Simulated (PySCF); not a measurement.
PySCF input for GaH7OSi2, SMILES [OH][Ga]([SiH3])[SiH3], B3LYP/def2-TZVP. Coordinates come from a TPSSh-D3(BJ)/def2-SVP optimisation. The values are those of a single conformer.

```python
import numpy as np
from pyscf import gto, scf, dft, lo
from pyscf.data import radii
from pyscf.prop.polarizability import rks as pol

mol = gto.M(
    atom='''
    Ga   -0.26089177   -0.00151890    0.00000000
    O    -2.06022169   -0.12234155   -0.00000000
    H    -2.53105911    0.72479521    0.00000000
    Si    0.75997998   -2.18730121   -0.00000000
    H     1.63126053   -2.34736931   -1.20208722
    H     1.63126053   -2.34736930    1.20208721
    H    -0.25236204   -3.27957003    0.00000000
    Si    0.74969506    2.20327853   -0.00000000
    H     1.61316559    2.37964417    1.20483161
    H     1.61316560    2.37964417   -1.20483162
    H    -0.27146309    3.29236073    0.00000000
    ''',
    basis='def2-TZVP',
    charge=0,
    spin=0,
    symmetry=True,
    max_memory=1600,
    verbose=4,
)
mf = dft.RKS(mol, xc='b3lyp').density_fit(auxbasis='def2-universal-jkfit')
mf.grids.level = 3
mf.conv_tol = 1e-10
mf.max_cycle = 100
mf.kernel()
mf.analyze()

# [left out here: the lines that compute and print the populations, bond orders and multipoles]
```

It prints:

```
PySCF version 2.14.0

[INPUT] verbose = 4
[INPUT] num. atoms = 11
[INPUT] num. electrons = 74
[INPUT] charge = 0
[INPUT] spin (= nelec alpha-beta = 2S) = 0
[INPUT] symmetry True subgroup None
[INPUT] Mole.unit = angstrom
[INPUT] Symbol           X                Y                Z      unit          X                Y                Z       unit  Magmom
[INPUT]  1 Ga    -0.260891770000  -0.001518900000   0.000000000000 AA   -0.493013993453  -0.002870305011   0.000000000000 Bohr   0.0
[INPUT]  2 O     -2.060221690000  -0.122341550000   0.000000000000 AA   -3.893254749989  -0.231192023155   0.000000000000 Bohr   0.0
[INPUT]  3 H     -2.531059110000   0.724795210000   0.000000000000 AA   -4.783008522985   1.369664443297   0.000000000000 Bohr   0.0
[INPUT]  4 Si     0.759979980000  -2.187301210000   0.000000000000 AA    1.436154022352  -4.133400238830   0.000000000000 Bohr   0.0
[INPUT]  5 H      1.631260530000  -2.347369310000  -1.202087220000 AA    3.082635639513  -4.435885109109  -2.271615623640 Bohr   0.0
[INPUT]  6 H      1.631260530000  -2.347369300000   1.202087210000 AA    3.082635639513  -4.435885090212   2.271615604743 Bohr   0.0
[INPUT]  7 H     -0.252362040000  -3.279570030000   0.000000000000 AA   -0.476895139837  -6.197489163032   0.000000000000 Bohr   0.0
[INPUT]  8 Si     0.749695060000   2.203278530000   0.000000000000 AA    1.416718340339   4.163592997834   0.000000000000 Bohr   0.0
[INPUT]  9 H      1.613165590000   2.379644170000   1.204831610000 AA    3.048441158672   4.496875755218   2.276801769119 Bohr   0.0
[INPUT] 10 H      1.613165600000   2.379644170000  -1.204831620000 AA    3.048441177570   4.496875755218  -2.276801788016 Bohr   0.0
[INPUT] 11 H     -0.271463090000   3.292360730000   0.000000000000 AA   -0.512990893028   6.221660082973   0.000000000000 Bohr   0.0

nuclear repulsion = 412.126722536162
point group symmetry = Cs
symmetry origin: [ 4.59663106e-09 -4.59663126e-09 -5.10736786e-10]
symmetry axis x: [ 1.00000000e+00 -9.25265423e-10 -7.02910071e-10]
symmetry axis y: [-9.25265423e-10 -1.00000000e+00 -6.73333759e-11]
symmetry axis z: [ 7.02910071e-10 -6.73332953e-11  1.00000000e+00]
num. orbitals of irrep A' = 130
num. orbitals of irrep A" = 65
number of shells = 81
number of NR pGTOs = 328
number of NR cGTOs = 195
basis = def2-TZVP
ecp = {}


[settings echo left out]
init E= -2582.74828819463
HOMO (A') = -0.255588476223565  LUMO (A") = -0.0928416547224282  gap/eV = 4.42857
cycle= 1 E= -2583.25527021928  delta_E= -0.507  |g|= 1.17  |ddm|= 2.43
HOMO (A') = -0.141088074758983  LUMO (A") = -0.0439222484424517  gap/eV = 2.64402
cycle= 2 E= -2581.6598233637  delta_E=  1.6  |g|= 2.84  |ddm|= 2.31
HOMO (A') = -0.245264955169844  LUMO (A") = -0.0780154646311786  gap/eV = 4.55109
cycle= 3 E= -2583.40498231148  delta_E= -1.75  |g|= 0.49  |ddm|= 2.09
HOMO (A') = -0.254428082690858  LUMO (A") = -0.0733048274513033  gap/eV = 4.92861
cycle= 4 E= -2583.44744725344  delta_E= -0.0425  |g|= 0.167  |ddm|= 0.362
HOMO (A') = -0.262155005979956  LUMO (A") = -0.0784372779706741  gap/eV = 4.99921
cycle= 5 E= -2583.4499564675  delta_E= -0.00251  |g|= 0.0314  |ddm|= 0.101
HOMO (A') = -0.257955944287495  LUMO (A") = -0.0746056617792537  gap/eV = 4.98922
cycle= 6 E= -2583.45020163838  delta_E= -0.000245  |g|= 0.00957  |ddm|= 0.0333
HOMO (A') = -0.258780425388821  LUMO (A") = -0.0753992940819872  gap/eV = 4.99005
cycle= 7 E= -2583.4502229429  delta_E= -2.13e-05  |g|= 0.002  |ddm|= 0.00808
HOMO (A') = -0.258634462728494  LUMO (A") = -0.0752686875389363  gap/eV = 4.98964
cycle= 8 E= -2583.45022400091  delta_E= -1.06e-06  |g|= 0.000243  |ddm|= 0.00164
HOMO (A') = -0.258665268641224  LUMO (A") = -0.0752971268985432  gap/eV = 4.98970
cycle= 9 E= -2583.45022401504  delta_E= -1.41e-08  |g|= 4.63e-05  |ddm|= 0.000251
HOMO (A') = -0.258659620593392  LUMO (A") = -0.0752922559031886  gap/eV = 4.98968
cycle= 10 E= -2583.45022401562  delta_E= -5.78e-10  |g|= 1.24e-05  |ddm|= 5.61e-05
HOMO (A') = -0.258660214693101  LUMO (A") = -0.0752930614823741  gap/eV = 4.98967
cycle= 11 E= -2583.45022401564  delta_E= -2e-11  |g|= 4.01e-06  |ddm|= 1.35e-05
HOMO (A') = -0.258660349260353  LUMO (A") = -0.0752930013181077  gap/eV = 4.98968
Extra cycle  E= -2583.45022401565  delta_E= -9.55e-12  |g|= 7.12e-06  |ddm|= 9.46e-06
converged SCF energy = -2583.45022401565
**** SCF Summaries ****
Total Energy =                       -2583.450224015646199
Nuclear Repulsion Energy =             412.126722536162276
One-electron Energy =                -4417.224979358074052
Two-electron Energy =                 1421.648032806265746
Two-electron Coulomb Energy =         1549.868331819718605
DFT Exchange-Correlation Energy =     -128.220299013452973
HOMO-LUMO gap [eV] =                     4.989679688320090
Wave-function symmetry = A'
occupancy for each irrep:     A'   A"
                              28    9
**** MO energy ****
MO #1 (A' #1), energy= -372.560573971525 occ= 2
MO #2 (A' #2), energy= -66.1102381652456 occ= 2
[...]
pop of  0 Ga 6px          0.00026
pop of  0 Ga 6py          0.00052
pop of  0 Ga 6pz          0.00012
pop of  0 Ga 3dxy         1.99854
pop of  0 Ga 3dyz         1.99876
pop of  0 Ga 3dz^2        1.99781
pop of  0 Ga 3dxz         1.99910
pop of  0 Ga 3dx2-y2      1.99697
pop of  0 Ga 4dxy         0.00342
pop of  0 Ga 4dyz         0.00038
pop of  0 Ga 4dz^2        0.00091
pop of  0 Ga 4dxz         0.00301
pop of  0 Ga 4dx2-y2      0.00204
pop of  0 Ga 5dxy         0.00243
pop of  0 Ga 5dyz         0.00059
pop of  0 Ga 5dz^2        0.00093
pop of  0 Ga 5dxz         0.00226
pop of  0 Ga 5dx2-y2      0.00120
pop of  0 Ga 6dxy         0.00051
pop of  0 Ga 6dyz         0.00061
pop of  0 Ga 6dz^2        0.00018
pop of  0 Ga 6dxz         0.00010
pop of  0 Ga 6dx2-y2      0.00104
pop of  0 Ga 4f-3         0.00066
pop of  0 Ga 4f-2         0.00003
pop of  0 Ga 4f-1         0.00061
pop of  0 Ga 4f+0         0.00057
pop of  0 Ga 4f+1         0.00045
pop of  0 Ga 4f+2         0.00028
pop of  0 Ga 4f+3         0.00152
pop of  1 O 1s            1.99995
pop of  1 O 2s            1.66840
pop of  1 O 3s            0.00279
pop of  1 O 4s            0.00071
pop of  1 O 5s            0.00005
pop of  1 O 2px           1.59240
pop of  1 O 2py           1.59222
pop of  1 O 2pz           1.81345
pop of  1 O 3px           0.00513
pop of  1 O 3py           0.00384
pop of  1 O 3pz           0.00424
pop of  1 O 4px           0.00019
pop of  1 O 4py           0.00032
pop of  1 O 4pz           0.00008
pop of  1 O 3dxy          0.00201
pop of  1 O 3dyz          0.00127
pop of  1 O 3dz^2         0.00206
pop of  1 O 3dxz          0.00037
pop of  1 O 3dx2-y2       0.00268
pop of  1 O 4dxy          0.00007
pop of  1 O 4dyz          0.00008
pop of  1 O 4dz^2         0.00023
pop of  1 O 4dxz          0.00005
pop of  1 O 4dx2-y2       0.00020
pop of  1 O 4f-3          0.00004
pop of  1 O 4f-2          0.00003
pop of  1 O 4f-1          0.00018
pop of  1 O 4f+0          0.00008
pop of  1 O 4f+1          0.00009
pop of  1 O 4f+2          0.00000
pop of  1 O 4f+3          0.00035
pop of  2 H 1s            0.65392
pop of  2 H 2s            0.00658
pop of  2 H 3s            0.00544
pop of  2 H 2px           0.00114
pop of  2 H 2py           0.00105
pop of  2 H 2pz           0.00174
pop of  3 Si 1s           1.99999
pop of  3 Si 2s           1.99964
pop of  3 Si 3s           1.11102
pop of  3 Si 4s           0.00299
pop of  3 Si 5s           0.00020
pop of  3 Si 2px          1.99984
pop of  3 Si 2py          1.99984
pop of  3 Si 2pz          1.99984
pop of  3 Si 3px          0.85921
pop of  3 Si 3py          0.92675
pop of  3 Si 3pz          0.83715
pop of  3 Si 4px          0.00766
pop of  3 Si 4py          0.00676
pop of  3 Si 4pz          0.00702
pop of  3 Si 5px          0.00055
pop of  3 Si 5py          0.00033
pop of  3 Si 5pz          0.00051
pop of  3 Si 6px          0.00007
pop of  3 Si 6py          0.00005
pop of  3 Si 6pz          0.00007
pop of  3 Si 3dxy         0.00640
pop of  3 Si 3dyz         0.00017
pop of  3 Si 3dz^2        0.00583
pop of  3 Si 3dxz         0.00749
pop of  3 Si 3dx2-y2      0.00309
pop of  3 Si 4dxy         0.00175
pop of  3 Si 4dyz         0.00042
pop of  3 Si 4dz^2        0.00108
pop of  3 Si 4dxz         0.00210
pop of  3 Si 4dx2-y2      0.00071
pop of  3 Si 4f-3         0.00028
pop of  3 Si 4f-2         0.00003
pop of  3 Si 4f-1         0.00004
pop of  3 Si 4f+0         0.00004
pop of  3 Si 4f+1         0.00126
pop of  3 Si 4f+2         0.00009
pop of  3 Si 4f+3         0.00080
pop of  4 H 1s            1.07212
pop of  4 H 2s            0.00291
pop of  4 H 3s            0.00049
pop of  4 H 2px           0.00119
pop of  4 H 2py           0.00007
pop of  4 H 2pz           0.00218
pop of  5 H 1s            1.07212
pop of  5 H 2s            0.00291
pop of  5 H 3s            0.00049
pop of  5 H 2px           0.00119
pop of  5 H 2py           0.00007
pop of  5 H 2pz           0.00218
pop of  6 H 1s            1.06479
pop of  6 H 2s            0.00346
pop of  6 H 3s            0.00043
pop of  6 H 2px           0.00164
pop of  6 H 2py           0.00186
pop of  6 H 2pz           0.00002
pop of  7 Si 1s           1.99999
pop of  7 Si 2s           1.99964
pop of  7 Si 3s           1.11776
pop of  7 Si 4s           0.00293
pop of  7 Si 5s           0.00021
pop of  7 Si 2px          1.99984
pop of  7 Si 2py          1.99984
pop of  7 Si 2pz          1.99984
pop of  7 Si 3px          0.86177
pop of  7 Si 3py          0.93540
pop of  7 Si 3pz          0.84153
pop of  7 Si 4px          0.00706
pop of  7 Si 4py          0.00647
pop of  7 Si 4pz          0.00694
pop of  7 Si 5px          0.00051
pop of  7 Si 5py          0.00034
pop of  7 Si 5pz          0.00049
pop of  7 Si 6px          0.00007
pop of  7 Si 6py          0.00006
pop of  7 Si 6pz          0.00007
pop of  7 Si 3dxy         0.00648
pop of  7 Si 3dyz         0.00013
pop of  7 Si 3dz^2        0.00619
pop of  7 Si 3dxz         0.00722
pop of  7 Si 3dx2-y2      0.00313
pop of  7 Si 4dxy         0.00173
pop of  7 Si 4dyz         0.00044
pop of  7 Si 4dz^2        0.00102
pop of  7 Si 4dxz         0.00215
pop of  7 Si 4dx2-y2      0.00071
pop of  7 Si 4f-3         0.00033
pop of  7 Si 4f-2         0.00003
pop of  7 Si 4f-1         0.00006
pop of  7 Si 4f+0         0.00003
pop of  7 Si 4f+1         0.00124
pop of  7 Si 4f+2         0.00007
pop of  7 Si 4f+3         0.00067
pop of  8 H 1s            1.06846
pop of  8 H 2s            0.00293
pop of  8 H 3s            0.00047
pop of  8 H 2px           0.00118
pop of  8 H 2py           0.00007
pop of  8 H 2pz           0.00219
pop of  9 H 1s            1.06846
pop of  9 H 2s            0.00293
pop of  9 H 3s            0.00047
pop of  9 H 2px           0.00118
pop of  9 H 2py           0.00007
pop of  9 H 2pz           0.00219
pop of  10 H 1s           1.07503
pop of  10 H 2s           0.00293
pop of  10 H 3s           0.00047
pop of  10 H 2px          0.00153
pop of  10 H 2py          0.00190
pop of  10 H 2pz          0.00001
 [note: PySCF takes these on meta-Lowdin orbitals]
 ** Mulliken atomic charges  **
charge of    0Ga =      0.42948
charge of    1O =     -0.69355
charge of    2H =      0.33013
charge of    3Si =      0.20893
charge of    4H =     -0.07896
charge of    5H =     -0.07896
charge of    6H =     -0.07220
charge of    7Si =      0.18760
charge of    8H =     -0.07530
charge of    9H =     -0.07530
charge of   10H =     -0.08186
Dipole moment(X, Y, Z, Debye):  0.39309,  1.23979, -0.00000
Mulliken charges [ 0.4033 -0.5459  0.3006  0.0488 -0.0451 -0.0451 -0.0326  0.0423 -0.0404
 -0.0404 -0.0456] spin [0. 0. 0. 0. 0. 0. 0. 0. 0. 0. 0.]
lowdin charges [ 0.036  -0.2122  0.1646  0.1064 -0.0314 -0.0314 -0.0282  0.0908 -0.0301
 -0.0301 -0.0345] spin [0. 0. 0. 0. 0. 0. 0. 0. 0. 0. 0.]
meta_lowdin charges [ 0.4295 -0.6936  0.3301  0.2089 -0.079  -0.079  -0.0722  0.1876 -0.0753
 -0.0753 -0.0819] spin [0. 0. 0. 0. 0. 0. 0. 0. 0. 0. 0.]
IAO charges [ 0.518  -0.7368  0.3462  0.2622 -0.1067 -0.1067 -0.0987  0.2372 -0.1029
 -0.1029 -0.1089] spin [0. 0. 0. 0. 0. 0. 0. 0. 0. 0. 0.]
bond order Ga1-O2: Mayer 1.108, Wiberg (Lowdin) 1.546
bond order O2-H3: Mayer 0.896, Wiberg (Lowdin) 1.044
bond order Ga1-Si4: Mayer 0.882, Wiberg (Lowdin) 1.125
bond order Si4-H5: Mayer 0.937, Wiberg (Lowdin) 0.949
bond order Si4-H6: Mayer 0.937, Wiberg (Lowdin) 0.949
bond order Si4-H7: Mayer 0.943, Wiberg (Lowdin) 0.951
bond order Ga1-Si8: Mayer 0.866, Wiberg (Lowdin) 1.121
bond order Si8-H9: Mayer 0.938, Wiberg (Lowdin) 0.950
bond order Si8-H10: Mayer 0.938, Wiberg (Lowdin) 0.950
bond order Si8-H11: Mayer 0.940, Wiberg (Lowdin) 0.952
dipole / D [ 0.3931  1.2398 -0.    ] traceless quadrupole (Buckingham) / D A [[-1.8215 -5.7645 -0.    ]
 [-5.7645 -2.7854 -0.    ]
 [-0.     -0.      4.6069]]
ESP charges [ 0.6202 -0.7383  0.3851  0.0334 -0.0594 -0.0594 -0.0159 -0.1272 -0.0153
 -0.0153 -0.0079]
Isotropic polarizability 97.8892006015
Polarizability anisotropy 50.2644626208
```

Self-consistency was reached.

Cost: about 70 core-seconds (a rough figure).
